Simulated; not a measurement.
Input (RI-MP2/aug-cc-pVTZ):
A basis named .json is the Basis Set Exchange file of that set.

Input:
```yaml
crystal:
  periodic: [false, false, false]
  atoms:
    - {symbol: Ge, position_ang: [0.00000000, 0.00000000, 0.00000000]}
    - {symbol: O, position_ang: [0.00000000, 0.00000000, 1.62404751]}
    - {symbol: O, position_ang: [-0.00000000, -0.00000000, -1.62404751]}
basis:
  gaussian:
    orbitals: aug-cc-pVTZ
    fitting: {mean_field: def2-universal-jkfit, correlation: aug-cc-pVTZ-RIFIT.json}
total_charge: 1
magnetization: {spin_polarized: true, initial_magnetization: 1}
correlation: {method: mp2, electrons: outside_noble_gas}
```

Output:

```
Functional definition: HF
integrals: 0.09 GiB planned
420 factors; integrals over basis functions are off by at most 6.7e-1 eV
403 factors; integrals over basis functions are off by at most 1.3e2 eV
mean field: 0.40 GiB planned
mean field evaluation 1: about -60528.9259 eV, gradient 4.7e1 eV
mean field evaluation 2: about -60531.4478 eV, gradient 4.3e1 eV
mean field evaluation 4: about -60537.9653 eV, gradient 2.7e0 eV
mean field evaluation 8: about -60538.2398 eV, gradient 1.2e-1 eV
mean field evaluation 16: about -60538.2603 eV, gradient 2.9e-6 eV
mean field evaluation 32: about -60538.1568 eV, gradient 2.0e-1 eV
mean field evaluation 64: about -60538.1604 eV, gradient 1.3e-1 eV
mean field evaluation 96: about -60538.2402 eV, gradient 2.5e-6 eV
mean field -60538.26029996 eV, -2224.7400317169 hartree, gradient 2.7e-6 eV, S^2 1.235153; 13 other end points of the search recorded, 0 dependent functions left out
16 core orbitals not correlated
reference -60538.26029996 eV, -2224.7400317169 hartree; 8, 7 occupied and 127, 128 virtual orbitals, 403 factors
second order -13.47329574 eV of doubles, -0.00000000 eV of singles
Total energy: -60551.73359570 eV, -2225.2351662027 hartree
```

This state (charge 1, doublet) is run at the relaxed geometry of the species with charge 0 and multiplicity 1.

The determinant is spin-contaminated: <S^2> is 1.24 against 0.75 for a pure state.
